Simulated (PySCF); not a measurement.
## Correlation energy of Se- (selenium, charge -1)

[Ar] 3d10 4s2 4p5, 2P determinant. All numbers are calculated (PySCF 2.14, scalar relativity by spin-free X2C-1e, in aug-cc-pVQZ-DK). Frozen: [Ar] 3d10; 7 electrons correlated.

```csv
level,correlation energy (mhartree)
CCSD,-163.51
(T),-7.43
CCSD(T),-170.94
```

Diagnostics: T1 = 0.0089, D1 = 0.0233, largest double amplitude 0.034.

Cost of the coupled-cluster step: roughly 30 core-seconds, for 7 correlated electrons.
